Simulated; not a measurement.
Reactions of CH7BSi, SMILES `BC[SiH3]`.

Calculated with an electronic-structure code (gas phase, PBE0-D4/def2-TZVP geometries, no zero-point term in ΔE). CCSD(T)/CBS adds triple-zeta CCSD(T) − MP2 to the extrapolated MP2 energy (def2 sets, frozen cores). This one scheme is used for every species. For Br, Se outer-core shells are correlated without core-valence functions, which leaves a few kJ/mol of doubt a bond. Scalar relativity is left out up to krypton. Each species was taken in one conformer, which may not be the lowest. Close contacts that the SMILES don't draw, and that count in the energies: Br···B 2.32 Å in `BCBr`; Se···B 2.31 Å in `BC(O)=[Se]`; O···B 1.68 Å in `BCO`.

Question: Order these by ΔE at CCSD(T)/CBS, lowest first. (An estimate is asked.)
A. `BC[SiH3]` + `Cl[SiH2][SeH]` → `B[Se][SiH2]Cl` + `C[SiH3]`
B. `BC[SiH3]` + `C=C[Si](O)(O)[SiH3]` → `C=C[Si](O)([SiH3])[SiH3]` + `BCO`
C. `BC[SiH3]` + `NCS` → `BNCS` + `C[SiH3]`
D. `BC[SiH3]` + `S[SiH2]S` → `[SiH3]S[SiH2]S` + `BC`
E. `BC[SiH3]` + `OC=[Se]` → `BC(O)=[Se]` + `C[SiH3]`
F. `BC[SiH3]` + `O[SiH](Br)O[SiH3]` → `O[SiH]([SiH3])O[SiH3]` + `BCBr`
G. `BC[SiH3]` + `CO[SiH](F)S[SiH2]F` → `CO[SiH](F)[SiH3]` + `BCS[SiH2]F`
H. `BC[SiH3]` + `N[SiH2]OBF` → `B[SiH2]OBF` + `NC[SiH3]`

Answer: C (-33.3 kcal/mol), A (-17.8 kcal/mol), D (-12.0 kcal/mol), E (-7.1 kcal/mol), G (+35.9 kcal/mol), F (+42.7 kcal/mol), H (+50.2 kcal/mol), B (+54.9 kcal/mol).

Largest T1 diagnostic: 0.019, for `BC(O)=[Se]`.

Wall-clock times of runs on species here: PBE0-D4/def2-TZVP vibrational analysis (18 runs), 18 s to 3 min each. They ran on 2 to 4 threads of various AMD EPYC, Arm Neoverse and Intel Xeon processors (where recorded), plus one NVIDIA H100 GPU for 2 of the runs. Some shared hosts and GPUs; development build.
